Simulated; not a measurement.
Consider the ligand exchange at the Si–O bond: `FCO[SiH2]Br` + `C#CO` → `C#CO[SiH2]Br` + `OCF`.

Computed with an electronic-structure code on PBE0-D4/def2-TZVP structures; ΔE is electronic, products minus reactants. CCSD(T)/CBS adds triple-zeta CCSD(T) − MP2 to the extrapolated MP2 energy (def2 sets, frozen cores). This one scheme is used for every species. Functionals use def2-TZVPP. B3LYP here is the variant with VWN-RPA as its local correlation; programs differ in this. For Br outer-core shells are correlated without core-valence functions, which leaves a few kJ/mol of doubt a bond. Scalar relativity is left out up to krypton. Each species was taken in one conformer, which may not be the lowest.

```tsv
level	ΔE (kJ/mol)	difference from CCSD(T)/CBS
PBE-D4	2.5	0.6
PBE0-D4	3.0	1.1
ωB97X-V	4.2	2.3
ωB97M-V	4.6	2.7
B2PLYP	0.8	-1.1
PBE	1.2	-0.7
PBE0	2.0	0.1
B3LYP	1.0	-0.9
CCSD(T)/def2-TZVPP	1.6	-0.3
CCSD/CBS(def2)	2.1	0.2
CCSD(T)/CBS	1.9	0
```

Largest T1 diagnostic among the species: 0.013.

CCSD(T)/CBS has its own doubt, a few kJ/mol and more with outer-core shells, so smaller differences from it don't rank the levels.

Wall times of runs on species here (5 to 9 atoms): PBE-D4/def2-TZVPP single point (4 runs), 0.5 to 2.1 s each; CCSD(T)/def2-TZVPP single point (4 runs), 2.7 s to 2.3 min each. They ran on 2 to 4 threads of various Arm Neoverse and Intel Xeon processors (where recorded). Some hosts were shared, and the program was a development build.
